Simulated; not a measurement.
The uranium ion U3+, 89 electrons, occupied as [Rn] 5f2 7s1 (not the ground configuration).

All-electron calculation, scalar-relativistic Kohn-Sham, BLYP, spin-polarised, spherical densities, finite nucleus; open shells are filled with parallel spins first (spin-orbit coupling, left out, can overturn this in heavy ions); Fermi nuclear charge, rms radius 5.8571 fm. Program: a radial shooting solver on a logarithmic mesh with Libxc functionals.

Energy parts (hartree):
total: -27961.1293
kinetic: 32838.1469
electron-nucleus: -70639.8911
Hartree: 10312.4986
exchange-correlation: -471.8837

Orbitals (lengths in bohr, moments of r in powers of bohr; r(90%) holds 90 % of the orbital's charge):
orbital  occ.  eigenvalue (hartree)  r(90%)   <1/r>      <r^2>
1s up       1             -4261.398  0.0253   122.5  0.0002620
1s down     1             -4261.398  0.0253   122.5  0.0002620
2s up       1             -797.7817  0.0896   28.89   0.003913
2s down     1             -797.7813  0.0896   28.89   0.003913
2p up       3             -663.5247  0.0874   24.15   0.003496
2p down     3             -663.5243  0.0874   24.15   0.003496
3s up       1             -202.2603   0.217   10.65    0.02506
3s down     1             -202.2528   0.217   10.65    0.02506
3p up       3             -164.9662   0.228   9.320    0.02685
3p down     3             -164.9585   0.228   9.320    0.02685
3d up       5             -132.4750   0.214   8.647    0.02236
3d down     5             -132.4689   0.214   8.648    0.02236
4s up       1             -52.34263   0.458   4.650     0.1157
4s down     1             -52.33738   0.458   4.650     0.1157
4p up       3             -40.15129   0.498   4.093     0.1351
4p down     3             -40.14679   0.498   4.093     0.1351
4d up       5             -27.84121   0.529   3.697     0.1475
4d down     5             -27.83630   0.529   3.697     0.1474
4f up       7             -14.79404   0.550   3.353     0.1472
4f down     7             -14.78655   0.549   3.353     0.1472
5s up       1             -12.48085   0.941   2.096     0.4973
5s down     1             -12.45567   0.940   2.099     0.4963
5p up       3              -8.70941    1.07   1.809     0.6322
5p down     3              -8.67591    1.07   1.812     0.6306
5d up       5              -4.72546    1.28   1.502     0.8797
5d down     5              -4.68296    1.28   1.505     0.8773
6s up       1              -2.78304    2.04  0.9132      2.325
6s down     1              -2.73758    2.05  0.9102      2.336
6p up       3              -1.83196    2.49  0.7421      3.398
6p down     3              -1.79388    2.50  0.7389      3.417
5f up       2              -1.15343    2.11  0.9779      2.150
5f down     0              -1.10710    2.13  0.9750      2.176
7s up       1              -0.88594    4.44  0.4005      11.15
7s down     0              -0.85691    4.49  0.3973      11.34

The highest occupied level is 7s up at -24.108 eV. The configuration is held as typed, so some empty levels lie below it. The density falls to 0.001 e/bohr^3 at r = 4.20 bohr. The spin density at the nucleus is 285.0 e/bohr^3 (1s 0.8, 2s -0.3, 3s -4.2, 4s 4.2, 5s -19.5, 6s 12.9, 7s 291.0). Spin moment in Bohr magnetons: 3.

Run time: the run behind this took 0.36 s of wall time on one thread (processor not recorded).
